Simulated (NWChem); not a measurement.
```json
[
 {"": "A", "SMILES": "[CH3][Ga]([NH2])[F]", "formula": "CH5FGaN", "geometry optimised at": "PBE0/def2-SVP"},
 {"": "B", "SMILES": "[GaH]([PH2])[PH2]", "formula": "GaP2H5", "geometry optimised at": "PBE0/def2-SVP"},
 {"": "C", "SMILES": "PBP", "formula": "BP2H5", "geometry optimised at": "PBE0/def2-SVP"},
 {"": "D", "SMILES": "[PH2][InH][PH2]", "formula": "InP2H5", "geometry optimised at": "PBE0/def2-SVP"}
]
```

Q: Rank by static isotropic polarisability, lowest first, as NWChem gives it at PBE/def2-SVPD; def2 core potentials past Kr. Flexible species stand in one conformer each, which need not be the lowest.

A: A (51.4 bohr³), C (76.6 bohr³), B (94.8 bohr³), D (106.4 bohr³)
